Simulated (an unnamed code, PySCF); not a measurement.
A series of C-H bond dissociation energy values:

A. CCC(=O)O -> [CH2]CC(=O)O + H atom
B. COC=O -> [CH2]OC=O + H atom
C. C1CO1 → [CH]1CO1 + H atom
D. CC[SiH3] [ethylsilane] -> C[CH][SiH3] + H atom
E. OCO → O[CH]O + H atom

Quantity: bond dissociation energy (enthalpy at 298 K, with B3LYP-D3(BJ) rigid-rotor harmonic-oscillator terms from PySCF), kcal/mol. Each molecule is optimised on its own at B3LYP-D3(BJ)/def2-TZVP (unnamed code), one conformer each, not searched for the lowest. Correlated levels leave the core frozen unless marked. Open shells are spin-unrestricted. No spin-orbit coupling. No relativistic terms. Basis-set limits of correlation are two-point, X^-3; Hartree-Fock from the larger set. The bracket is a focal-point correction in the basis named.

|  | B3LYP-D4/def2-TZVPD (unnamed code + dftd4) | SCS-MP2/6-31G (unnamed code) | CCSD(T)/6-31G* (unnamed code) | RI-MP2/CBS(cc-pV(T+d)Z,cc-pV(Q+d)Z)+[CCSD(T)-MP2]/cc-pV(T+d)Z (unnamed code) |
|---|---|---|---|---|
| A | 99.6 | 91.2 | 94.4 | 102.5 |
| B | 96.8 | 90.9 | 92.9 | 100.7 |
| C | 101.5 | 96.1 | 95.6 | 104.7 |
| D | 94.2 | 87.5 | 89.0 | 97.7 |
| E | 93.4 | 88.0 | 89.1 | 97.8 |
